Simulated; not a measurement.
Consider the redistribution: `C=C(S)[SiH2]Cl` + `[SiH3]S` → `C=C([SiH3])S` + `S[SiH2]Cl`.

Isolated molecules relaxed with PBE0-D4/def2-TZVP; ΔE leaves out vibrations. CCSD(T)/CBS adds triple-zeta CCSD(T) − MP2 to the extrapolated MP2 energy (def2 sets, frozen cores). One conformer a species, not always the lowest.

`C=C(S)[SiH2]Cl`:

```xyz
10

C    -1.259   -0.379    0.610
C    -0.182   -0.337   -0.178
S     0.145   -1.423   -1.509
Si    1.130    0.937    0.185
Cl    1.478    2.103   -1.469
H    -1.386    0.340    1.412
H    -2.045   -1.120    0.491
H    -0.935   -2.211   -1.364
H     0.638    1.797    1.285
H     2.416    0.291    0.536
```

`[SiH3]S`:

```xyz
6

Si    0.036    0.503    0.156
S    -0.640   -1.143   -1.028
H    -0.334    0.338    1.585
H    -0.652    1.687   -0.411
H     1.508    0.677    0.060
H     0.081   -2.061   -0.364
```

`C=C([SiH3])S`:

Z-matrix (Å, degrees):
```
Si
C 1 1.875
H 1 1.486 2 110.3
H 1 1.486 2 110.3 3 -119.6
H 1 1.484 2 107.7 3 120.2
S 2 1.752 1 115.0 3 59.6
C 2 1.334 1 120.2 3 -120.5
H 6 1.346 2 97.9 1 179.9
H 7 1.084 2 120.6 1 0.0
H 7 1.087 2 122.6 1 -180.0
```

`S[SiH2]Cl`:

Cartesian coordinates in Å:
```
S 0.246 -1.392 0.953
Si -0.255 0.438 0.007
Cl -0.883 0.190 -1.933
H 1.357 -1.584 0.220
H 0.908 1.350 -0.041
H -1.373 0.997 0.794
```

```
         species  MP2/def2-TZVPP energy (Eh)
`C=C(S)[SiH2]Cl`                 -1225.51660
       `[SiH3]S`                  -689.15038
  `C=C([SiH3])S`                  -766.34657
     `S[SiH2]Cl`                 -1148.32068
```

Problem. Work out ΔE.

Solution. ΔE = (-766.34657) + (-1148.32068) − (-1225.51660) − (-689.15038) = -0.00027 Eh = -0.01 eV. CCSD(T)/CBS gives -0.01 eV.

Largest T1 diagnostic among the species: 0.012.

Wall times of runs on species here (6 to 10 atoms): PBE0-D4/def2-TZVPP single point (4 runs), 1.9 to 4.2 s each on 2 to 4 threads; PBE0-D4/def2-TZVP relaxation (4 runs), 7.5 to 29 s each on 2 to 4 threads; PBE0-D4/def2-TZVP vibrational analysis (3 runs), 28 s to 2.9 min each on 2 threads; CCSD(T)/def2-TZVPP single point (4 runs), 8 s to 2.5 min each on 2 to 4 threads. They ran on Arm Neoverse V1 or Arm Neoverse V2 (where recorded). Some hosts were shared with other jobs. The program was a development build.
